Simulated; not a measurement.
Coupled-cluster diagnostics for InMe2(NH2) (C₂H₈InN).

Geometry of the singlet (PBE0-D4/def2-SVP):

```xyz
12

C     0.425   -1.987    0.625
C    -1.655    0.940   -0.947
In    0.064    0.054    0.017
N     1.579    1.343    0.411
H     1.343   -2.055    1.225
H     0.536   -2.629   -0.262
H    -0.419   -2.371    1.218
H    -1.429    1.964   -1.276
H    -2.501    0.976   -0.243
H    -1.964    0.344   -1.818
H     2.448    1.089    0.868
H     1.572    2.330    0.182
```

In the def2 sets In takes a core potential; there is no spin–orbit coupling. Correlated methods freeze 7 core orbitals; core or outer-core shells of In are correlated, in sets that lack core-valence functions.

Problem. Estimate the CCSD(T) correlation energy, the shares of MP2 and (T), T1 and the reference's ⟨S²⟩ for: charge 0, singlet, own geometry in def2-SVP; and the rough time on 2 threads of Arm Neoverse V2 on a shared host.

Solution. 
| state | basis | correlation (eV) | MP2 share (%) | (T) share (%) | T1 | ⟨S²⟩ (pure) | wall time |
| --- | --- | --- | --- | --- | --- | --- | --- |
| charge 0, singlet, own geometry | def2-SVP | -17.215 | 89.3 | 2.9 | 0.013 | 0.00 (0.00) | 14 s |
Customary marks for T1 are 0.02 (closed shells), 0.045 (open shells) and about 0.05 (3d metals). T1 stays under 0.02 throughout.
